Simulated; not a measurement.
Reactions of BClH₄SeSi (`[SiH3][Se]BCl`).

Program: an electronic-structure code. Geometries: PBE0-D4/def2-TZVP. ΔE: electronic, gas phase. CCSD(T)/CBS is the MP2 limit (def2-TZVPP, def2-QZVPP) plus CCSD(T) − MP2 in def2-TZVPP, frozen cores. This one scheme is used for every species. Functionals use def2-TZVPP. For Ge, Se outer-core shells are correlated without core-valence functions, which leaves a few kJ/mol of doubt a bond. Scalar relativity is left out up to krypton. Each species was taken in one conformer, which may not be the lowest. Close contacts that the SMILES don't draw, and that count in the energies: O···B 1.66 Å in `BC(O)O`; O···B 1.70 Å in `BC(O)OBCl`.

```tsv
reaction	r2SCAN-D4 (eV)	CCSD(T)/CBS(def2) (eV)
`[SiH3][Se]BCl` + CH₃OH → `COBCl` + `[SiH3][SeH]`	-0.77	-0.72
`[SiH3][Se]BCl` + `BC(O)O` → `BC(O)OBCl` + `[SiH3][SeH]`	-0.52	-0.53
`[SiH3][Se]BCl` + `CC` → `CC[Se][SiH3]` + `BCl`	1.32	1.24
`[SiH3][Se]BCl` + `C[Se]CO` → `C[Se][Se][SiH3]` + `OCBCl`	0.25	0.26
`[SiH3][Se]BCl` + `BCC#C` → `BCBCl` + `C#C[Se][SiH3]`	0.67	0.70
`[SiH3][Se]BCl` + `NCBCl` → `ClB[SeH]` + `[SiH3]NCBCl`	0.25	0.23
`[SiH3][Se]BCl` + `CC(F)Cl` → `FC(Cl)C[SiH3]` + `ClB[SeH]`	0.71	0.72
`[SiH3][Se]BCl` + `N[SiH2]C[SiH2]N` → `N[SiH2]CBCl` + `N[SiH2][Se][SiH3]`	-0.19	-0.17
`[SiH3][Se]BCl` + `C#CC([SiH3])[SiH3]` → `C#C[Se][SiH3]` + `[SiH3]C([SiH3])BCl`	0.61	0.61
`[SiH3][Se]BCl` + `[CH3][Ge]([OH])([OH])[GeH3]` → `C[Se]BCl` + `[OH][Ge]([OH])([SiH3])[GeH3]`	0.88	0.93
```

Largest T1 diagnostic: 0.013, for `BC(O)OBCl`.

Wall-clock times of runs on species here (4 to 15 atoms): PBE0-D4/def2-TZVPP single point (28 runs), 0.55 to 13 s each on 2 to 4 threads, plus one NVIDIA H100 GPU for 3 of the runs; PBE0-D4/def2-TZVP vibrational analysis (17 runs), 3.1 s to 3.2 min each on 2 to 4 threads. They ran on various AMD EPYC, Arm Neoverse and Intel Xeon processors (where recorded). Some hosts and some GPUs were shared, so the times are rough. The program was a development build.
